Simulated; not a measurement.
Program: an electronic-structure code.

The input (input.yaml):

```yaml
crystal:
  lattice:
    - [8.406118, 0.0, 0.0]
    - [0.0, 8.406118, 0.0]
    - [0.0, 0.0, 8.406118]
  atoms:
    - { symbol: C, position: [0.03581521, 0.01080041, 0.91391076] }
    - { symbol: O, position: [0.00439911, 0.14045931, 0.94538522] }
    - { symbol: O, position: [0.05464812, -0.11008042, 0.84640835] }
    - { symbol: C, position: [0.58184408, 0.74751137, 0.16174475] }
    - { symbol: O, position: [0.69492172, 0.6747312, 0.2234288] }
    - { symbol: O, position: [0.46761021, 0.81295352, 0.14298975] }
    - { symbol: C, position: [0.5398092, 0.17970811, 0.84461122] }
    - { symbol: O, position: [0.41977667, 0.19053203, 0.90250183] }
    - { symbol: O, position: [0.67788582, 0.15705835, 0.80651225] }
    - { symbol: C, position: [0.78850228, 0.74921911, 0.60415272] }
    - { symbol: O, position: [0.73209016, 0.76039733, 0.72818707] }
    - { symbol: O, position: [0.86324373, 0.73280523, 0.48775451] }
    - { symbol: C, position: [1.08418214, 0.48041184, 0.20541307] }
    - { symbol: O, position: [1.10812343, 0.554925, 0.09780908] }
    - { symbol: O, position: [1.07302413, 0.37868032, 0.29992718] }
    - { symbol: C, position: [0.43139298, 0.24047809, 0.37957478] }
    - { symbol: O, position: [0.47164376, 0.13111089, 0.30345175] }
    - { symbol: O, position: [0.39757824, 0.34791852, 0.46184952] }
    - { symbol: C, position: [0.74349389, 0.22521561, 0.14447439] }
    - { symbol: O, position: [0.75129089, 0.0901801, 0.09835749] }
    - { symbol: O, position: [0.69920868, 0.35743778, 0.15420315] }
    - { symbol: C, position: [0.40183884, 0.67747373, 0.72994181] }
    - { symbol: O, position: [0.42794443, 0.58174022, 0.82431062] }
    - { symbol: O, position: [0.36772749, 0.78396044, 0.64692959] }
    - { symbol: C, position: [0.09449351, 0.46540248, 0.64158861] }
    - { symbol: O, position: [0.05901555, 0.35074618, 0.72089386] }
    - { symbol: O, position: [0.13735257, 0.57239594, 0.57247042] }
    - { symbol: C, position: [-0.01155024, 0.13978931, 0.44224076] }
    - { symbol: O, position: [-0.09732045, 0.24137763, 0.47978556] }
    - { symbol: O, position: [0.08332629, 0.04454098, 0.39894288] }
basis:
  ecutwfc: 420.0
kpoints:
  mp_grid: { grid: [1, 1, 1] }
hamiltonian:
  xc: pbe
scf:
  occupations: { method: fermi_dirac, width: 0.02 }
  lower_state_search: "off"
  max_iter: 59
md:
  timestep: 1
  n_steps: 25
  ensemble: nve
  temperature: 1500.0
  initial_velocities: maxwell_boltzmann
  seed: 193536
  temperature_schedule: [{ n_steps: 10, end_temperature: 100.0 }]
```

Run as:

```bash
$ dft run input.yaml --threads 1 --pin off --max-ram 3072MiB --backend cpu --events-out ev --progress --plain --runs-dir out
```

What happens when this is run?

The program refused the input.

```
Error: invalid value for `md.temperature_schedule`: only applies to ensemble: nvt_langevin, nvt_nose_hoover or npt_langevin, whose set-point it moves — drop it or switch ensemble
```

The PBE dynamics run behind this (30 atoms in its input) lasted 0.08 s of wall time on one thread of Intel Xeon Platinum 8259CL (Skylake/Cascade Lake), with a peak memory of 0.11 GiB. The host was shared, so the time is rough. The program was a development build.
